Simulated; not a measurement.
`C[CH2][Ga]([Cl])[O]C(C)C` + ethanol → diethyl ether + `CC(C)[O][GaH][Cl]`  (substitution at a C–Ga bond)

Calculated with an electronic-structure code (gas phase, PBE0-D4/def2-TZVP geometries, no zero-point term in ΔE). CBS: MP2 limit from def2 TZ/QZ plus the TZ coupled-cluster correction, frozen cores. Functionals use def2-TZVPP. B3LYP here is the variant with VWN-RPA as its local correlation; programs differ in this. For Ga outer-core shells are correlated without core-valence functions, which leaves a few kJ/mol of doubt a bond. Scalar relativity is left out up to krypton. Each species was taken in one conformer, which may not be the lowest.

`C[CH2][Ga]([Cl])[O]C(C)C`:

Z-matrix (Å, degrees):
```
C
C 1 1.524
H 1 1.092 2 111.8
H 1 1.094 2 111.0 3 -120.2
H 1 1.092 2 111.7 3 119.7
Ga 2 1.954 1 114.3 3 -59.5
H 2 1.094 1 111.5 3 179.3
H 2 1.094 1 111.4 3 61.5
O 6 1.772 2 119.8 1 2.0
Cl 6 2.162 2 121.2 1 -177.9
C 9 1.415 6 130.2 2 -179.8
C 11 1.517 9 111.4 6 -63.0
C 11 1.517 9 111.3 6 63.2
H 11 1.098 9 105.1 6 -179.9
H 12 1.092 11 110.3 9 -53.7
H 12 1.094 11 110.7 9 66.7
H 12 1.093 11 110.8 9 -173.5
H 13 1.093 11 110.8 9 173.7
H 13 1.094 11 110.7 9 -66.6
H 13 1.092 11 110.3 9 53.9
```

`CCO`:

Cartesian coordinates in Å:
```
C 0.167 -0.898 -0.017
C -0.002 0.564 -0.369
O -0.841 1.254 0.535
H 0.779 -1.409 -0.764
H -0.804 -1.395 0.036
H 0.663 -1.014 0.952
H -0.482 0.665 -1.346
H 0.980 1.053 -0.441
H -0.460 1.180 1.414
```

`CCOCC`:

```xyz
15

C    -1.657   -0.247   -1.649
C    -0.936    0.062   -0.362
O     0.430    0.238   -0.646
C     1.199    0.664    0.452
C     1.456   -0.420    1.480
H    -1.262   -1.159   -2.100
H    -2.725   -0.388   -1.463
H    -1.534    0.569   -2.364
H    -1.086   -0.754    0.359
H    -1.340    0.979    0.098
H     2.147    1.007    0.030
H     0.718    1.533    0.929
H     1.919   -1.290    1.008
H     0.537   -0.745    1.973
H     2.132   -0.049    2.254
```

`CC(C)[O][GaH][Cl]`:

Z-matrix (Å, degrees):
```
C
C 1 1.517
H 1 1.093 2 110.7
H 1 1.092 2 110.4 3 -119.8
H 1 1.094 2 110.8 3 119.7
C 2 1.516 1 112.4 3 -60.9
O 2 1.417 1 111.3 3 173.4
H 2 1.098 1 108.3 3 58.7
H 6 1.094 2 110.8 1 -58.8
H 6 1.093 2 110.7 1 61.0
H 6 1.092 2 110.4 1 -179.3
Ga 7 1.765 2 129.8 1 63.2
Cl 12 2.150 7 120.1 2 0.2
H 12 1.544 7 119.4 2 -179.8
```

```tsv
level	ΔE (kcal/mol)
B3LYP	12.8
SCS-MP2/def2-TZVPP	14.5
```

(1) What does CCSD(T)/CBS give? (Estimate.)

Largest T1 diagnostic among the species: 0.013.

## Answers

(1) The program gave: +15.7 kcal/mol. The listed levels differ from it by -2.9, -1.2 kcal/mol.

In def2-TZVPP, CCSD(T) changes the Hartree–Fock value by +3.9 kcal/mol (the triples alone add +0.2 kcal/mol) and MP2 changes it by +5.6 kcal/mol.

CCSD(T)/CBS has its own doubt, a few kJ/mol and more with outer-core shells, so smaller differences from it don't rank the levels.

Wall times of runs on species here (9 to 20 atoms): PBE0-D4/def2-TZVPP single point (4 runs), 1.8 to 8.5 s each on 2 to 4 threads, plus one NVIDIA H100 GPU for 2 of the runs; PBE0-D4/def2-TZVP relaxation (4 runs), 14 to 45 s each on 2 to 4 threads, plus one NVIDIA H100 GPU for 2 of the runs; CCSD(T)/def2-TZVPP single point (4 runs), 15 s to 2.9 min each on 2 to 4 threads, plus one NVIDIA H100 GPU for 2 of the runs; PBE0-D4/def2-TZVP vibrational analysis (2 runs), 63 s to 1.9 min each on 2 to 4 threads. They ran on AMD EPYC 7R13 or Intel Xeon 6975P-C (where recorded). Some hosts and some GPUs were shared, so the times are rough. The program was a development build.
